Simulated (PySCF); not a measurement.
**Si4H9BrO3**

Si4H9BrO3 is a molecule, neutral, singlet. The structure, one conformer, was relaxed in the gas phase by PBE0-D3(BJ)/def2-SVP. No frequency run checks that it is a minimum.

SMILES: [SiH3]O[Si](Br)(O[SiH3])O[SiH3]

```xyz
17

Si    3.112   -0.281   -0.504
O     1.465   -0.506   -0.390
Si    0.015    0.200   -0.187
O    -1.172   -0.893   -0.387
Si   -2.027   -1.835   -1.464
O    -0.080    0.858    1.298
Si   -1.051    1.726    2.338
Br   -0.225    1.805   -1.701
H     3.401    0.910   -1.355
H     3.686   -0.077    0.856
H     3.694   -1.504   -1.122
H    -2.618   -0.974   -2.528
H    -3.107   -2.520   -0.702
H    -1.121   -2.846   -2.082
H    -1.269    3.099    1.799
H    -2.365    1.039    2.503
H    -0.349    1.799    3.648
```
(Å; atoms numbered from 1)

Shieldings: GIAO PBE0/pcSseg-1. Shifts are against computed references at the same level: H TMS (σ 31.27 ppm), Si TMS (σ 352.0 ppm). Core levels by delta-SCF with SCAN, pcX-2 on the ionised atom and pcseg-1 elsewhere, spin-free X2C (2p3/2 is the spin-free 2p value less a third of a first-order spin-orbit splitting); from the vacuum level, for chosen atoms.

**Question.** Give the shieldings and core levels atom by atom.

**Answer.** 
| atoms | bonded to | σ (ppm) | δ (ppm) | core level (eV) |
| --- | --- | --- | --- | --- |
| Si1 | 1 O + 3 H | 388.8 | -36.8 | 2p3/2 107.78 |
| O2 | 2 Si | 267.8 | - | 1s 538.20 |
| Si3 | 1 Br + 3 O | 425.2 | -73.2 | 2p3/2 108.89 |
| O4 | 2 Si | 267.6 | - | 1s 538.19 |
| Si5 | 1 O + 3 H | 388.5 | -36.6 | - |
| O6 | 2 Si | 266.8 | - | 1s 538.18 |
| Si7 | 1 O + 3 H | 388.4 | -36.4 | - |
| Br8 | 1 Si | 2601.2 | - | - |
| H9 H10 H11 | 1 Si | 26.23 | 5.03 | - |
| H12 H13 H14 | 1 Si | 26.23 | 5.04 | - |
| H15 H16 H17 | 1 Si | 26.24 | 5.03 | - |

Values are those of this one static structure, with the three H of a rotating XH3 group averaged; atoms that internal rotation interchanges would show their mean in an NMR spectrum.

**Question.** Which of Si1, Si3 holds its core electrons tightest, and by how much against the loosest?

**Answer.** Si3 (bonded to 1 Br + 3 O), by 1.12 eV over Si1 (bonded to 1 O + 3 H).

**Question.** By CAM-B3LYP/def2-SVPD (TDDFT singlets, Tamm-Dancoff triplets, ionisation by delta-SCF), where does absorption start, and what does vertical ionisation take?

**Answer.** The lowest singlet lies at 7.35 eV (f 0.043), the strongest of the first 6 at 7.37 eV (f 0.047), the lowest triplet at 6.99 eV; vertical ionisation takes 10.76 eV.

Shieldings and excitations lack spin-orbit coupling, which matters at and next to atoms heavier than Zn.

Timing: 3 timed runs behind this (inputs of 17 atoms) took 54 s to 8.1 min of wall time each, on one thread of Arm Neoverse V2. Among them: PBE0/pcSseg-1 NMR shielding, 54 s; TDDFT CAM-B3LYP/def2-SVPD, 8.1 min. The times give a sense of scale, and aren't a controlled comparison. The hosts were shared, so the times are rough.
